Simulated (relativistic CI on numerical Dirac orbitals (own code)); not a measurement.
# Electric-dipole transitions in Ac⁸³⁺

Method of calculation: Dirac-Coulomb-Breit CI, orbitals from a KLI potential per configuration, model QED, unscaled Slater integrals (own radial code, finite nucleus).

Configuration list (outside the closed core 1s2): 2s²2p², 2s2p³, 2p⁴, 2s²2p3s, 2p³3s, 2s²2p3p, 2p³3p, 2s²2p3d, 2p³3d, 2s2p²3s, 2s2p²3p, 2s2p²3d, 2s²2p4s, 2s²2p4p, 2s²2p4d, 2s²2p4f, 2s²3s², 2s²3s3p, 2s²3s3d, 2s²2p5s, 2s²3p², 2s²2p5p, 2s2p²4s, 2s²2p5d, 2s²2p5f, 2s²2p5g, 2s²3p3d, 2s2p²4p, 2s2p²4d, 2s2p²4f, 2s2p3s², 2s²3d², 2s2p3s3p, 2s2p3s3d, 2s2p3p², 2s2p3p3d. Levels of other configurations are missing.

```
λ vac (nm)              Lower               Upper   A (s⁻¹)  log gf  S velocity/length
   0.07043     2s²2p² ¹D2 [3]   2s²2p3d ³F°3 [70]  3.36e+15    0.24               1.00
   0.07051    2s2p³ ¹D°2 [12]   2s2p²3d ³F3 [219]  3.32e+15    0.24               1.00
   0.07057     2s2p³ ³D°3 [9]   2s2p²3d ³F4 [209]  3.39e+15    0.36               1.00
   0.07065     2s²2p² ³P0 [1]   2s²2p3d ³D°1 [32]  4.50e+15    0.00               1.00
   0.07068     2s2p³ ³P°2 [4]    2s2p²3d ³P1 [97]  4.13e+15   -0.03               0.99
   0.07073     2s2p³ ³P°2 [4]    2s2p²3d ³D2 [93]  3.73e+15    0.15               0.99
   0.07076     2s2p³ ¹P°1 [5]   2s2p²3d ³D1 [103]  3.92e+15   -0.05               0.99
   0.07076     2s2p³ ¹P°1 [5]   2s2p²3d ³F2 [102]  4.36e+15    0.21               1.00
   0.07076     2s2p³ ³P°2 [4]    2s2p²3d ³D3 [92]  3.57e+15    0.27               1.00
   0.07089       2p⁴ ³P2 [14]    2p³3d ³D°2 [251]  4.14e+15    0.19               0.99
   0.07091       2p⁴ ³P2 [14]    2p³3d ³F°3 [250]  3.81e+15    0.30               1.00
   0.08570    2s2p³ ³P°2 [16]   2s2p²3d ³D3 [237]  2.39e+15    0.26               1.00
   0.08594     2s²2p² ³P2 [6]   2s²2p3d ³D°3 [83]  4.81e+15    0.57               1.00
   0.08606     2s²2p² ³P2 [6]   2s²2p3d ¹D°2 [81]  2.25e+15    0.10               1.00
   0.08617     2s²2p² ³P1 [2]   2s²2p3d ³P°2 [33]  2.80e+15    0.19               1.00
   0.08619    2s2p³ ¹P°1 [17]   2s2p²3d ³P2 [240]  5.04e+15    0.45               0.99
   0.08623     2s2p³ ⁵S°2 [8]   2s2p²3d ³F3 [107]  4.35e+15    0.53               1.00
   0.08624     2s²2p² ¹D2 [3]   2s²2p3d ³F°3 [34]  3.30e+15    0.41               1.00
   0.08626     2s2p³ ⁵S°2 [8]   2s2p²3d ³P2 [106]  2.21e+15    0.09               0.99
   0.08627     2s2p³ ³D°3 [9]   2s2p²3d ³F4 [111]  4.20e+15    0.62               1.00
   0.08629     2s2p³ ³D°3 [9]   2s2p²3d ³D3 [110]  2.53e+15    0.30               0.99
   0.08631    2s2p³ ³P°2 [16]   2s2p²3d ³P2 [228]  4.32e+15    0.38               0.99
   0.08632       2p⁴ ¹D2 [19]    2p³3d ³F°3 [270]  2.44e+15    0.28               1.00
   0.08634     2s²2p² ¹S0 [7]   2s²2p3d ¹P°1 [88]  3.27e+15    0.04               1.00
   0.08635     2s2p³ ³P°2 [4]    2s2p²3d ³D3 [39]  3.30e+15    0.41               1.00
   0.08639    2s2p³ ³S°1 [11]   2s2p²3d ³P2 [117]  4.25e+15    0.38               1.00
   0.08641    2s2p³ ³P°2 [16]   2s2p²3d ³D3 [226]  3.03e+15    0.38               1.00
   0.08642    2s2p³ ¹D°2 [12]   2s2p²3d ¹F3 [118]  4.60e+15    0.56               1.00
   0.08660       2p⁴ ¹D2 [19]    2p³3d ¹D°2 [268]  4.37e+15    0.39               0.99
   0.08663       2p⁴ ¹D2 [19]    2p³3d ¹F°3 [267]  3.96e+15    0.49               1.00
   0.08663       2p⁴ ³P1 [18]    2p³3d ³D°2 [265]  4.07e+15    0.36               0.99
   0.08664       2p⁴ ³P2 [14]    2p³3d ³D°3 [135]  5.35e+15    0.62               1.00
   0.08692     2s2p³ ¹P°1 [5]    2s2p²3d ³D2 [40]  2.96e+15    0.22               1.00
   0.24770  2s²2p3d ³F°2 [31]   2s²2p4f ³G3 [147]  6.93e+14    0.65               1.00
   0.24795  2s²2p3d ³F°3 [70]   2s²2p4f ³G4 [300]  6.67e+14    0.74               1.00
   0.24853   2s2p²3d ³D2 [38]  2s2p²4f ³F°3 [157]  6.85e+14    0.65               1.00
   0.24907  2s²2p3d ³D°1 [32]   2s²2p4f ³F2 [148]  6.21e+14    0.46               1.00
   0.25725  2s²2p3d ³F°4 [79]   2s²2p4f ³G5 [304]  5.69e+14    0.79               1.00
   0.25754  2s2p²3d ³G5 [108]  2s2p²4f ³H°6 [359]  6.93e+14    0.95               1.00
   0.25852  2s²2p3d ³P°2 [33]   2s²2p4f ³D3 [150]  6.26e+14    0.64               1.00
   0.25888  2s²2p3d ³F°3 [34]   2s²2p4f ³G4 [149]  7.03e+14    0.80               1.00
   0.25895   2s2p²3d ³D3 [39]  2s2p²4f ³F°4 [159]  7.00e+14    0.80               1.00
   0.25999   2s2p²3d ³D2 [40]  2s2p²4f ³F°3 [160]  6.62e+14    0.67               1.00
   0.31523     2s²2p² ¹D2 [3]     2s2p³ ¹D°2 [12]  1.17e+14   -0.06               1.02
   0.56813  2s²2p4f ³G4 [149]  2s²2p5g ³H°5 [205]  2.11e+14    1.05               1.00
```

Terms are leading LS components. Brackets give the number of a level in order of energy, since labels repeat. The list gives strong lines, with weight on those to low levels, among the lowest 400 of 791 levels, so that lines to higher ones, which can be the strongest, are missing. Levels whose partners in the same complex of configurations lie outside the list can be far off, and so can their lines. Rates are taken at the computed energies, electric ones in the length gauge. A velocity-to-length ratio far from 1 marks an uncertain rate.

At this charge energies of transitions that change n are usually good to better than 1 %, and those within a shell (Δn = 0) to a few per cent.

LS names give the leading component of a level, which can be under half, so a name can repeat, a term be missing and a line seem to break the LS rules.

The run behind this took 4.5 s of wall time on one thread (processor not recorded).
